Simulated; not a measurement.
WS2(NMe2)2 (C₄H₁₂N₂S₂W). Total charge 0; singlet. Geometry PBE-D4/def2-SVP; atoms count from 1.

```xyz
21

W     0.123   -0.760    1.097
S    -1.150   -2.465    1.510
S     1.603   -0.418    2.641
N    -0.991    0.841    0.931
C    -0.674    2.176    1.421
C    -2.239    0.790    0.179
H    -0.553    2.896    0.578
H     0.261    2.163    2.011
H    -1.496    2.557    2.070
H    -2.454   -0.241   -0.163
H    -3.094    1.122    0.814
H    -2.198    1.455   -0.715
N     1.031   -1.061   -0.611
C     2.185   -0.253   -0.989
C     0.614   -1.984   -1.658
H     3.056   -0.905   -1.233
H     2.486    0.420   -0.164
H     1.963    0.370   -1.887
H    -0.235   -2.603   -1.316
H     0.307   -1.436   -2.580
H     1.455   -2.662   -1.936
```

In the def2 sets W takes a core potential; there is no spin–orbit coupling.

Q: Estimate the Mulliken populations from the PBE0/def2-TZVP orbitals of the program.

A: 
```json
{"atom": "W1", "charge (e)": "0.78", "d electrons": "3.97"}
{"atom": "S2", "charge (e)": "-0.36", "d electrons": "–"}
{"atom": "S3", "charge (e)": "-0.36", "d electrons": "–"}
{"atom": "N4", "charge (e)": "-0.31", "d electrons": "–"}
{"atom": "C5", "charge (e)": "-0.28", "d electrons": "–"}
{"atom": "C6", "charge (e)": "-0.27", "d electrons": "–"}
{"atom": "H7", "charge (e)": "0.12", "d electrons": "–"}
{"atom": "H8", "charge (e)": "0.16", "d electrons": "–"}
{"atom": "H9", "charge (e)": "0.13", "d electrons": "–"}
{"atom": "H10", "charge (e)": "0.16", "d electrons": "–"}
{"atom": "H11", "charge (e)": "0.14", "d electrons": "–"}
{"atom": "H12", "charge (e)": "0.13", "d electrons": "–"}
{"atom": "N13", "charge (e)": "-0.31", "d electrons": "–"}
{"atom": "C14", "charge (e)": "-0.28", "d electrons": "–"}
{"atom": "C15", "charge (e)": "-0.28", "d electrons": "–"}
{"atom": "H16", "charge (e)": "0.14", "d electrons": "–"}
{"atom": "H17", "charge (e)": "0.16", "d electrons": "–"}
{"atom": "H18", "charge (e)": "0.13", "d electrons": "–"}
{"atom": "H19", "charge (e)": "0.16", "d electrons": "–"}
{"atom": "H20", "charge (e)": "0.12", "d electrons": "–"}
{"atom": "H21", "charge (e)": "0.13", "d electrons": "–"}
```
Mulliken values depend strongly on the basis.

Q: And the Mayer bond orders between heavy atoms (over 0.3)?

A: W1–S2 2.10 (2.17 Å); W1–S3 2.10 (2.17 Å); W1–N4 1.18 (1.96 Å); W1–N13 1.19 (1.96 Å); N4–C5 0.96 (1.46 Å); N4–C6 0.95 (1.46 Å); N13–C14 0.95 (1.46 Å); N13–C15 0.96 (1.46 Å).
